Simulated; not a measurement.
`CO[SiH](N)Br` + H–F → `CO[SiH](N)F` + HBr  (ligand exchange at the Si–Br bond)

Isolated molecules relaxed with PBE0-D4/def2-TZVP; ΔE leaves out vibrations. CBS: MP2 limit from def2 TZ/QZ plus the TZ coupled-cluster correction, frozen cores. This one scheme is used for every species. Functionals use def2-TZVPP. B3LYP here is the variant with VWN-RPA as its local correlation; programs differ in this. For Br outer-core shells are correlated without core-valence functions, which leaves a few kJ/mol of doubt a bond. Scalar relativity is left out up to krypton. One conformer a species, not always the lowest.

`CO[SiH](N)Br`:

Z-matrix (Å, degrees):
```
C
O 1 1.411
H 1 1.091 2 108.0
H 1 1.094 2 111.0 3 -119.4
H 1 1.096 2 111.5 3 119.3
Si 2 1.631 1 124.5 3 -174.3
Br 6 2.229 2 107.6 1 -58.4
N 6 1.689 2 112.9 1 -177.4
H 6 1.479 2 110.0 1 59.5
H 8 1.007 6 120.8 2 -80.1
H 8 1.006 6 121.7 2 72.6
```

H–F:

Cartesian coordinates in Å:
```
F -0.196 0.409 0.075
H 0.196 -0.409 -0.075
```

`CO[SiH](N)F`:

```xyz
11

C     1.677    0.155   -0.900
O     0.668   -0.462   -0.131
Si   -0.837    0.120    0.071
N    -1.505   -0.716    1.373
F    -0.696    1.702    0.289
H     1.796    1.210   -0.635
H     1.457    0.083   -1.970
H     2.617   -0.364   -0.705
H    -1.712   -0.015   -1.113
H    -2.496   -0.757    1.530
H    -0.970   -0.955    2.191
```

HBr:

```xyz
2

Br   -0.604    0.285   -0.242
H     0.604   -0.285    0.242
```

Task: Is it downhill or uphill in electronic energy at CCSD(T)/CBS, and by how much? (An estimate is asked.)

Result: Computed: Downhill: ΔE = -11.9 kcal/mol.

Task: What do these levels give: PBE0-D4, ωB97M-V, B2PLYP, PBE, PBE0, B3LYP, HF/def2-TZVPP, CCSD/def2-TZVPP, SCS-MP2/def2-QZVPP, HF/CBS(def2), MP2/CBS(def2), CCSD/CBS(def2)? (An estimate is asked.)

Result: the program gave: PBE0-D4 -10.8, ωB97M-V -13.2, B2PLYP -14.6, PBE -12.0, PBE0 -12.0, B3LYP -15.8, HF/def2-TZVPP -17.3, CCSD/def2-TZVPP -14.2, SCS-MP2/def2-QZVPP -12.9, HF/CBS(def2) -17.9, MP2/CBS(def2) -10.0, CCSD/CBS(def2) -12.8 kcal/mol.

Largest T1 diagnostic among the species: 0.011.

The D4 term adds +2.1 kcal/mol with B3LYP and +1.1 kcal/mol with PBE0; it sums over pairs of atoms, weighted by their polarisabilities, and B3LYP, whose exchange is more repulsive, gets the larger term. In def2-TZVPP, CCSD(T) changes the Hartree–Fock value by +3.9 kcal/mol (the triples alone add +0.8 kcal/mol) and MP2 changes it by +5.8 kcal/mol.

Wall times of runs on species here (2 to 11 atoms): PBE0-D4/def2-TZVPP single point (4 runs), 0.15 to 7.5 s each on 2 to 4 threads; B97M-V/def2-TZVPP single point (3 runs), 0.45 to 4.2 s each on 2 to 4 threads; PBE0-D4/def2-TZVP vibrational analysis (3 runs), 1.2 to 87 s each on 2 to 4 threads; CCSD(T)/def2-QZVPP single point (2 runs), 0.75 to 6.5 s each on 2 threads; MP2/def2-QZVPP single point (2 runs), 4.8 to 16 s each on 2 to 4 threads, plus one NVIDIA H100 GPU for one of the runs; PBE0-D4/def2-TZVP relaxation (4 runs), 0.76 to 30 s each on 2 to 4 threads, plus one NVIDIA H100 GPU for one of the runs. The processor was AMD EPYC 7R13 (where recorded). Some hosts and some GPUs were shared, and the program was a development build.
